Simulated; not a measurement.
`C=C1[SiH2][SiH2]S1`, relaxed with RKS PBE-D4/def2-SVP in the Gaussian-basis code of the program from a rough embedded geometry. The force threshold is 0.03 eV/Å; the program also tests the step.

The species carries charge 0 and has multiplicity 1.

Start:

```xyz
11

C     1.910    0.743    0.537
C     0.874    0.197   -0.021
Si   -0.920    0.768   -0.060
Si   -1.317   -1.411   -0.363
S     0.789   -1.314   -0.965
H     1.940    1.681    1.076
H     2.930    0.265    0.427
H    -1.214    1.713   -1.099
H    -1.370    1.330    1.320
H    -1.495   -2.250    0.760
H    -2.127   -1.722   -1.611
```

| step | energy (eV) | largest force (eV/Å) | largest move (Å) |
| --- | --- | --- | --- |
| 1 | -28736.0776 | 3.712 | 0.000 |
| 2 | -28736.5002 | 1.388 | 0.195 |
| 3 | -28736.5385 | 0.834 | 0.094 |
| 4 | -28736.5489 | 0.404 | 0.153 |
| 5 | -28736.5746 | 0.260 | 0.118 |
| 6 (rejected) | -28736.5685 | 0.274 | 0.182 |
| 7 | -28736.5795 | 0.057 | 0.087 |
| 8 | -28736.5824 | 0.065 | 0.058 |
| 9 | -28736.5832 | 0.018 | 0.047 |
| 10 | -28736.5839 | 0.083 | 0.106 |
| 11 | -28736.5841 | 0.044 | 0.008 |
| 12 | -28736.5843 | 0.008 | 0.011 |

End:

```xyz
11

C     2.034    0.819    0.432
C     0.895    0.198    0.063
Si   -0.916    0.782    0.108
Si   -1.350   -1.452   -0.464
S     0.843   -1.481   -0.613
H     2.001    1.847    0.825
H     3.024    0.338    0.358
H    -1.242    1.782   -0.970
H    -1.382    1.330    1.431
H    -1.881   -2.379    0.596
H    -2.026   -1.784   -1.766
```

Hardware: 4 threads of an Arm Neoverse V1 on a shared host. Wall time 17 s, peak host memory 0.16 GiB.
